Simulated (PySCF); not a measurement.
## Spin-rotation constants: `n1c(/C(C=C)=C\Cl)snc1`, C6H5ClN2S

Geometry (Å), atoms numbered from 1 in this order:
```xyz
15

C     1.7478    1.4186    0.3407
C     1.7350    0.1079    0.1368
C     0.5639   -0.7387   -0.0998
C     0.7974   -2.0555   -0.2833
Cl   -0.3931   -3.2418   -0.5744
C    -0.7649   -0.1773   -0.1321
N    -1.0753    1.0780    0.0333
C    -2.3973    1.2505   -0.0578
N    -3.1508    0.2108   -0.2847
S    -2.2298   -1.1185   -0.4071
H     2.6770    1.9375    0.5044
H     0.8451    2.0019    0.3496
H     2.6675   -0.4424    0.1361
H     1.8003   -2.4524   -0.2551
H    -2.8271    2.2292    0.0545
```

Method used: PySCF 2.14.0, GIAO wB97X-D/pcSseg-1 magnetisability, rotational g tensor and spin-rotation constants, non-relativistic, gas phase. Geometry: GFN2-xTB.

(1) Give the nuclear spin-rotation constants along the inertial axes (H = +C I·J) beside the isotropic shieldings.

Answers

(1) Rotational constants 1.2064, 1.0883, 0.5721 GHz. A star marks the isotopologue with that one atom substituted, in its own axes.
| atom | isotope | Caa (kHz) | Cbb (kHz) | Ccc (kHz) | mean (kHz) | σ (ppm) |
| --- | --- | --- | --- | --- | --- | --- |
| Cl5 | 35Cl | 0.452 | 0.248 | 0.113 | 0.271 | 696.4 |
| N7 | 14N | 0.330 | 0.224 | 0.019 | 0.191 | -62.5 |
| N9 | 14N | 0.320 | 0.215 | 0.022 | 0.186 | -54.2 |
| H11 | 1H | -0.130 | 0.117 | -0.065 | -0.026 | 25.7 |
| H12 | 1H | 0.057 | -0.029 | -0.048 | -0.007 | 22.9 |
| H13 | 1H | 0.025 | -0.017 | -0.066 | -0.019 | 25.2 |
| H14 | 1H | 0.012 | -0.019 | -0.062 | -0.023 | 24.9 |
| H15 | 1H | 0.148 | -0.120 | -0.050 | -0.007 | 23.0 |
| C1 | 13C* | 0.413 | 0.533 | 0.068 | 0.338 | 52.6 |
| C2 | 13C* | 0.414 | 0.500 | 0.090 | 0.335 | 50.9 |
| C3 | 13C* | 0.430 | 0.534 | 0.073 | 0.346 | 48.3 |
| C4 | 13C* | 0.405 | 0.504 | 0.112 | 0.341 | 42.6 |
| C6 | 13C* | 0.661 | 0.493 | 0.127 | 0.427 | -6.1 |
| C8 | 13C* | 0.572 | 0.405 | 0.135 | 0.371 | 23.4 |
| S10 | 33S* | 0.655 | 0.518 | 0.219 | 0.464 | 48.7 |

For the geometry as given, no vibrational averaging.

Run time: the PySCF run behind this (15 atoms in its input) took 2.5 min on one thread of AMD EPYC, with a peak memory of 1.2 GiB. The host was shared with other jobs.
